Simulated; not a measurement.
Calculated with an electronic-structure code (gas phase, PBE0-D4/def2-TZVP geometries, no zero-point term in ΔE). CBS: MP2 limit from def2 TZ/QZ plus the TZ coupled-cluster correction, frozen cores. This one scheme is used for every species. DFT in def2-TZVPP. B3LYP here is the variant with VWN-RPA as its local correlation; programs differ in this. Each species was taken in one conformer, which may not be the lowest.

Consider the substitution at a C–N bond: `CCN` + `BN[SiH3]` → `BN([SiH3])CC` + NH₃.

```
           level  ΔE (eV)
       revPBE-D4    -0.12
        B3LYP-D4    -0.09
             PBE    -0.02
          revPBE     0.03
            PBE0    -0.01
   CCSD/def2-SVP    -0.03
CCSD(T)/def2-SVP    -0.06
 CCSD/def2-TZVPP    -0.08
```

(1) What does CCSD(T)/CBS give? (An estimate is asked.)

Largest T1 diagnostic among the species: 0.012.

Results:

(1) Computed: -0.11 eV. The listed levels differ from it by -0.01, 0.02, 0.09, 0.14, 0.10, 0.08, 0.05, 0.03 eV.

At CCSD(T), def2-SVP lies +0.06 eV from the extrapolated value and def2-TZVPP +0.00 eV. The D4 term adds −0.11 eV with B3LYP and −0.07 eV with PBE0; it sums over pairs of atoms, weighted by their polarisabilities, and B3LYP, whose exchange is more repulsive, gets the larger term.

CCSD(T)/CBS has its own doubt, a few kJ/mol and more with outer-core shells, so smaller differences from it don't rank the levels.

Wall times of runs on species here (4 to 15 atoms): revPBE-D4/def2-TZVPP single point (4 runs), 0.56 to 4.6 s each; PBE0-D4/def2-TZVP vibrational analysis (4 runs), 7.5 s to 7.2 min each. They ran on 2 to 4 threads of various AMD EPYC and Arm Neoverse processors (where recorded). Some hosts were shared, and the program was a development build.
